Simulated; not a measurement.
# Which method gave which barrier?

Saddle point of CH₄BFO, closed shell (CH₄BFO ([CH3][B]([OH])[F]) → CH₂BF ([CH2][B][F]) + H₂O (still joined by a long B–O bond); bonds formed: O2–H4; bonds broken: C3–H4; bonds weakened to dative contacts: B1–O2), PBE0-D4/def2-TZVP structure:

```
8
angstrom
B -0.3930 0.4351 0.4198
O -0.2930 -1.0642 0.8342
C 0.2852 0.5181 -0.8561
H -0.1251 -0.9631 -0.2874
F -1.2473 1.1243 1.1507
H 0.4726 -1.3139 1.3677
H 1.2195 -0.0150 -1.0284
H 0.0813 1.2786 -1.6004
```

Computed with an electronic-structure code (basis: def2-TZVPP, with def2-QZVPP for the basis limit); correlated methods freeze the cores. Extrapolation: Hartree–Fock as exp(−7.88 √X), correlation as X^−2.97. Four methods, as single points on the PBE0-D4 structures, gave these electronic barriers from the start structure: 335.5, 357.0, 389.5, 430.5 kJ/mol.

(1) The methods were, in alphabetical order, BHLYP-D4, HF, PBE-D4, PBE0-D4. Which gave which? (Judge from chemistry; the calculation decides.)

The T1 diagnostic stays at or below 0.013.

Answers

(1) By the calculation: PBE-D4 335.5; PBE0-D4 357.0; BHLYP-D4 389.5; HF 430.5 kJ/mol. For comparison, CCSD(T) at an estimated basis limit (MP2 extrapolated from triple and quadruple zeta, plus CCSD(T) − MP2 in triple zeta) gives 370.2 kJ/mol.

Labels in which every atom is bracketed show which atoms are joined, not bond orders.

For scale, one of the runs: CCSD(T)/def2-TZVPP, 180 basis functions, launched by `dft run in.yaml --threads 2 --pin off --events-out ev --progress --plain --max-ram 4352MiB`. Time: 51 s of wall clock on 2 CPU threads of an Arm Neoverse V1; the host was shared. Peak host memory: 1.9 GiB.
